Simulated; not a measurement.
The numbers below are computed, except where a source is named.
Cf+, 97 electrons, occupied as [Rn] 5f9 7s1 7p1 (not the ground configuration).

Level of theory: scalar-relativistic Kohn-Sham, SCAN, spin-unpolarised, spherical densities, finite nucleus; meta-GGA in the generalised Kohn-Sham scheme; Fermi nuclear charge, rms radius 5.84 fm (estimated from 0.836 A^(1/3) + 0.57 fm) (a radial shooting solver on a logarithmic mesh with Libxc functionals).

Energy parts (Ry):
| part | energy |
|---|---|
| total | -65834.5234 |
| kinetic | 79587.6932 |
| electron-nucleus | -168543.3124 |
| Hartree | 24182.5466 |
| exchange-correlation | -1061.4509 |

Orbitals (lengths in bohr, moments of r in powers of bohr):
| orbital | occ. | eigenvalue (Ry) | <r> |
|---|---|---|---|
| 1s | 2 | -9969.472 | 0.01240 |
| 2s | 2 | -1914.481 | 0.05196 |
| 2p | 6 | -1552.942 | 0.04935 |
| 3s | 2 | -495.1119 | 0.1342 |
| 3p | 6 | -395.8810 | 0.1400 |
| 3d | 10 | -317.7053 | 0.1279 |
| 4s | 2 | -132.1435 | 0.2888 |
| 4p | 6 | -99.71766 | 0.3136 |
| 4d | 10 | -69.80739 | 0.3245 |
| 4f | 14 | -39.27651 | 0.3157 |
| 5s | 2 | -30.97148 | 0.5899 |
| 5p | 6 | -20.67423 | 0.6659 |
| 5d | 10 | -10.51845 | 0.7702 |
| 5f | 9 | -1.32478 | 1.134 |
| 6s | 2 | -5.11730 | 1.296 |
| 6p | 6 | -2.72068 | 1.617 |
| 7s | 1 | -0.87009 | 3.394 |
| 7p | 1 | -0.49111 | 4.492 |

The highest occupied level is 7p at -6.682 eV. The electron density at the nucleus is 1.149e+07 e/bohr^3 (large components only). Summed over all electrons, <r^2> = 85.53 bohr^2, which gives a Langevin (diamagnetic) susceptibility term of -67.7 x 10^-6 cm^3/mol. The density falls to 0.001 e/bohr^3 at r = 5.10 bohr.

Timing: the calculation behind this needed 0.18 s on one thread (processor not recorded).
